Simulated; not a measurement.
Po4+, configuration [Xe] 4f14 5d8 6s2 5f2 (not the ground configuration). Method: scalar-relativistic Kohn-Sham, AM05, spin-unpolarised, spherical densities, finite nucleus; Fermi nuclear charge, rms radius 5.5628 fm; computed with a radial shooting solver on a logarithmic mesh with Libxc functionals.

X-ray form factor f0, the Fourier transform of the density (f0(0) = 80):

sin(theta)/lambda (1/angstrom)  f0 (electrons)
0.05                                    79.209
0.1                                     77.034
0.15                                    73.925
0.2                                     70.346
0.25                                    66.626
0.3                                     62.966
0.4                                     56.193
0.5                                     50.338
0.6                                     45.357
0.8                                     37.428
1                                       31.285
1.25                                    25.244
1.5                                     20.775
2                                       15.635

The run behind this took 0.24 s (wall time) on one thread (processor not recorded).
